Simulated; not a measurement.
Species: Es II. Configuration: [Rn] 5f10.5 7s1.5 (fractional occupations, a model configuration).

Method: Dirac Kohn-Sham, PBEsol, spin-unpolarised, spherical densities, point nucleus; open shells are shared between the two j in proportion to 2j + 1; computed with a radial shooting solver on a logarithmic mesh with Libxc functionals.

Energy parts (Ry):
| part | energy |
|---|---|
| total | -67997.4816 |
| kinetic | 87505.5605 |
| electron-nucleus | -179435.4956 |
| Hartree | 25016.8612 |
| exchange-correlation | -1084.4078 |

Orbitals (lengths in bohr, moments of r in powers of bohr; <r^-3> diverges for s and p1/2; r(90%) holds 90 % of the orbital's charge):
\begin{tabular}{lrrrrrr}
orbital & occ. & eigenvalue (Ry) & <r^2> & <r^-3> & <r> & r(90%) \\ \hline
1s1/2 & 2 & -10211.79 & 0.0002105 & - & 0.01217 & 0.0227 \\
2s1/2 & 2 & -1962.780 & 0.003064 & - & 0.05022 & 0.0800 \\
2p1/2 & 2 & -1896.022 & 0.002076 & - & 0.04024 & 0.0688 \\
2p3/2 & 4 & -1487.750 & 0.003234 & 46270 & 0.05149 & 0.0838 \\
3s1/2 & 2 & -507.1909 & 0.01991 & - & 0.1313 & 0.194 \\
3p1/2 & 2 & -477.0419 & 0.01776 & - & 0.1229 & 0.187 \\
3p3/2 & 4 & -381.1539 & 0.02380 & 11850 & 0.1430 & 0.214 \\
3d3/2 & 4 & -335.2221 & 0.01769 & 2126 & 0.1227 & 0.191 \\
3d5/2 & 6 & -316.6856 & 0.01927 & 1562 & 0.1285 & 0.198 \\
4s1/2 & 2 & -135.0060 & 0.09097 & - & 0.2836 & 0.406 \\
4p1/2 & 2 & -121.1778 & 0.08997 & - & 0.2808 & 0.407 \\
4p3/2 & 4 & -95.25917 & 0.1159 & 3258 & 0.3194 & 0.461 \\
4d3/2 & 4 & -73.83200 & 0.1131 & 557.3 & 0.3133 & 0.463 \\
4d5/2 & 6 & -69.21358 & 0.1210 & 397.2 & 0.3244 & 0.479 \\
4f5/2 & 6 & -40.97042 & 0.1101 & 102.5 & 0.3076 & 0.473 \\
4f7/2 & 8 & -39.69583 & 0.1138 & 94.92 & 0.3129 & 0.480 \\
5s1/2 & 2 & -31.41431 & 0.3734 & - & 0.5777 & 0.815 \\
5p1/2 & 2 & -25.76420 & 0.3993 & - & 0.5960 & 0.847 \\
5p3/2 & 4 & -19.09590 & 0.5152 & 832.9 & 0.6773 & 0.963 \\
5d3/2 & 4 & -10.93124 & 0.6258 & 121.8 & 0.7422 & 1.08 \\
5d5/2 & 6 & -9.94364 & 0.6737 & 85.07 & 0.7700 & 1.12 \\
5f5/2 & 4.5 & -1.09611 & 1.518 & 11.50 & 1.110 & 1.78 \\
5f7/2 & 6 & -0.96091 & 1.643 & 10.25 & 1.151 & 1.86 \\
6s1/2 & 2 & -4.94092 & 1.811 & - & 1.272 & 1.81 \\
6p1/2 & 2 & -3.26515 & 2.264 & - & 1.418 & 2.05 \\
6p3/2 & 4 & -2.22241 & 3.224 & 120.3 & 1.689 & 2.46 \\
7s1/2 & 1.5 & -0.75218 & 13.12 & - & 3.421 & 4.95 \\
\end{tabular}

The highest occupied level is 7s1/2 at -10.234 eV. The density falls to 0.001 e/bohr^3 at r = 4.57 bohr.

Timing: the run behind this took 0.23 s on one thread (processor not recorded).
